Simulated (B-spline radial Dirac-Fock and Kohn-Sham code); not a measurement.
## Relativistic shifts of the levels of Ra⁶⁶⁺

System: Ra⁶⁶⁺, configuration [Ar] 3d4.

Both columns are ΔSCF binding energies of the configuration average from a radial B-spline solver: non-relativistic Hartree-Fock with a point nucleus, and Dirac-Fock with a finite nucleus and the Coulomb interaction alone, averaged over the two j levels with weights 2j+1.

```csv
shell,Hartree-Fock (eV),Dirac-Fock (eV),shift (eV),shift (%)
1s,97033.5,109587.7,+12554.17,+12.94
2s,20669.9,24218.4,+3548.51,+17.17
2p,20140.5,21426.9,+1286.37,+6.39
3s,8164.9,9211.7,+1046.83,+12.82
3p,7928.3,8382.5,+454.24,+5.73
3d,7575.5,7632.6,+57.07,+0.75
```

Relativity binds 1s, 2s, 2p, 3s, 3p, 3d more strongly, among those listed most of all 2s in relative terms.

Values without a named source are computed, but for edge energies of neutral atoms, which are taken from tables.
